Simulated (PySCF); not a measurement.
Which level of theory gave which numbers?

Ga(H2O)Me3, C3H11GaO.
SMILES: `[CH3][Ga]([CH3])([CH3])<-[OH2]`

The closed-shell ground state was solved 3 times with PySCF (density fitting, gas phase), always in the pcSseg-1 (pcSseg-2 on Ga) basis (186 functions), with these functionals: B3LYP, PBE and PBE0. Geometry: PBE0-D3(BJ)/def2-SVP; no solvent, vibrations or thermal averaging. The calculation is non-relativistic and has no spin–orbit coupling, an omission that weighs most on gallium.

| row | total energy (Eh) | HOMO (eV) | LUMO (eV) | dipole (D) |
| --- | --- | --- | --- | --- |
| P | -2120.5662 | -6.92 | -0.06 | 3.47 |
| Q | -2121.1218 | -6.68 | -0.46 | 3.49 |
| R | -2120.5078 | -5.67 | -0.97 | 3.45 |

Task: Which functional belongs to which row?

Result: P = PBE0, Q = B3LYP, R = PBE. By rising HOMO–LUMO gap: PBE (GGA) 4.70 eV; B3LYP (global hybrid, 20 % exact exchange) 6.22 eV; PBE0 (global hybrid, 25 % exact exchange) 6.86 eV. Total energies of different functionals aren't bounds to one another; each is stationary for its own functional.

Wall-clock times with 16 atoms in the input: B3LYP/pcSseg-1 Ga:pcSseg-2 NMR shielding, 22 s; PBE0/pcSseg-1 Ga:pcSseg-2 NMR shielding, 33 s; PBE/pcSseg-1 Ga:pcSseg-2 NMR shielding, 34 s. They ran on one thread of Intel Xeon Platinum 8375C. The times give a sense of scale, and aren't a controlled comparison. The hosts were shared with other jobs.
